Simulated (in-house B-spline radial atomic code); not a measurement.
Orbital energies and mean radii along the 23-electron series, configuration [Ar] 3d5. The effective charge is n√(-2ε), a non-relativistic measure. Computed with a B-spline radial code for spherical atoms: non-relativistic Hartree-Fock, average of the configuration, point nuclei.

This level leaves out relativity, spin-orbit splitting included, which matters for heavy ions.

```tsv
ion	Z	energy of 1s (Eh)	mean radius of 1s (bohr)	energy of 3p (Eh)	mean radius of 3p (bohr)	effective charge of 1s
Es76+	99	-4545.79	0.015264	-380.67	0.14189	95.35
Fm77+	100	-4641.48	0.01511	-389.95	0.14029	96.348
Md78+	101	-4738.16	0.014959	-399.34	0.13873	97.346
No79+	102	-4835.84	0.014812	-408.84	0.13721	98.345
Lr80+	103	?	?	?	?	?
Rf81+	104	?	?	?	?	?
Db82+	105	-5134.89	0.014386	-438.01	0.13283	101.34
Sg83+	106	-5236.57	0.014249	-447.95	0.13143	102.34
Bh84+	107	-5339.25	0.014115	-458.01	0.13006	103.34
```

Task: Fill in the row of Lr80+.

Result: energy of 1s (Eh): -4934.52; mean radius of 1s (bohr): 0.014667; energy of 3p (Eh): -418.45; mean radius of 3p (bohr): 0.13572; effective charge of 1s: 99.343.

Task: Fill in the row of Rf81+.

Result: energy of 1s (Eh): -5034.21; mean radius of 1s (bohr): 0.014525; energy of 3p (Eh): -428.17; mean radius of 3p (bohr): 0.13426; effective charge of 1s: 100.34.

Task: How does the screening of 1s change?

Result: Z less the effective charge goes from 3.65 at Z = 99 to 3.66 at Z = 107.

Timing: 9 timed runs behind this needed 0.03 to 0.07 s of wall time each (median 0.05 s), on one thread (processor not recorded).
